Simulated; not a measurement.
Reactions of BClH$_{5}$NOSi (`NB(O)[SiH2]Cl`).

Isolated molecules relaxed with PBE0-D4/def2-TZVP; ΔE leaves out vibrations. CCSD(T)/CBS adds triple-zeta CCSD(T) − MP2 to the extrapolated MP2 energy (def2 sets, frozen cores). This one scheme is used for every species, atoms too. For atomizations the MP2-based limit and the directly extrapolated one differ by several kJ/mol either way, and by 10 to 25 for some Ge, Se and Sn compounds, so smaller differences from it don't rank the levels. DFT in def2-TZVPP. No spin–orbit coupling; open shells (•) take unrestricted orbitals. Spin–orbit coupling would lower the free atoms: a little for B, Cl, O, Si. One conformer a species, not always the lowest.

| reaction | PBE0-D4 (eV) | ωB97M-V (eV) | CCSD/CBS(def2) (eV) | CCSD(T)/CBS(def2) (eV) |
| --- | --- | --- | --- | --- |
| `NB(O)[SiH2]Cl` + `[SiH3]S` → `[SiH3]S[SiH2]Cl` + `NBO` | -0.86 | -0.91 | -0.91 | -0.91 |
| `NB(O)[SiH2]Cl` + `O[SiH](F)F` → `F[SiH](F)O[SiH2]Cl` + `NBO` | -1.24 | -1.39 | -1.45 | -1.40 |
| `NB(O)[SiH2]Cl` + CH₃NH₂ → `CNB(N)O` + `[SiH3]Cl` | -0.88 | -0.98 | -1.00 | -0.96 |
| `NB(O)[SiH2]Cl` + H–F → `NB(F)[SiH2]Cl` + H₂O | -0.19 | -0.23 | -0.22 | -0.20 |
| `NB(O)[SiH2]Cl` + `BN[SiH3]` → `BN([SiH3])[SiH2]Cl` + `NBO` | -0.62 | -0.75 | -0.77 | -0.76 |
| `NB(O)[SiH2]Cl` + `C1=CC1` → `NB(O)C1C=C1` + `[SiH3]Cl` | -0.06 | -0.15 | -0.17 | -0.16 |
| `NB(O)[SiH2]Cl` + BH₃ → `BB(N)O` + `[SiH3]Cl` | 0.16 | 0.14 | 0.11 | 0.13 |
| `NB(O)[SiH2]Cl` + `C=CN[SiH2]Cl` → `C=CN([SiH2]Cl)[SiH2]Cl` + `NBO` | -0.65 | -0.79 | -0.80 | -0.81 |
| `NB(O)[SiH2]Cl` → B• + Cl• + 5 H• + N• + O• + Si• | 37.65 | 37.92 | 37.10 | 37.67 |
| `NB(O)[SiH2]Cl` + CH₄ → `CB(N)[SiH2]Cl` + H₂O | 1.18 | 1.22 | 1.16 | 1.16 |

Largest T1 diagnostic: 0.014, for B•.

Wall-clock times of runs on species here (2 to 14 atoms): PBE0-D4/def2-TZVPP single point (22 runs), 0.15 to 4.8 s each on 2 to 4 threads, plus one NVIDIA H100 GPU for one of the runs; PBE0-D4/def2-TZVP vibrational analysis (18 runs), 0.8 s to 2.8 min each on 2 to 4 threads, plus one NVIDIA H100 GPU for one of the runs. They ran on various AMD EPYC, Arm Neoverse and Intel Xeon processors (where recorded). Some hosts and some GPUs were shared, so the times are rough. The program was a development build.
